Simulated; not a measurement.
The numbers below are computed, except where a source is named.
Question: These are the eigenvalues of the occupied orbitals of an atom or ion with whole-number occupations (eV). Code: a radial shooting solver on a logarithmic mesh with Libxc functionals. Model: Dirac Kohn-Sham, PBE, spin-unpolarised, spherical densities, point nucleus.

| orbital | eigenvalue |
|---|---|
| 1s1/2 | -136732.3 |
| 2s1/2 | -29759.80 |
| 2p1/2 | -28919.52 |
| 2p3/2 | -23883.75 |
| 3s1/2 | -10791.58 |
| 3p1/2 | -10426.70 |
| 3p3/2 | -9191.450 |
| 3d3/2 | -8657.469 |
| 3d5/2 | -8409.514 |

Which element is it, and in what charge state? The configuration may be excited. Open shells, if any, are shared by 2j + 1.

Answer: Z = 97, berkelium, charge +69: Bk69+ in [Ar] 3d10. The list shows which subshells hold electrons but not how many an open one holds; the 1s level, -5024.8 hartree, gives Z - s = 100.2 by -(Z - s)^2/2, which with screening and relativity narrows Z to a few neighbours, and the depths of the outer levels then fix element, charge and occupations together.

The calculation behind this took 0.07 s on one thread (processor not recorded).
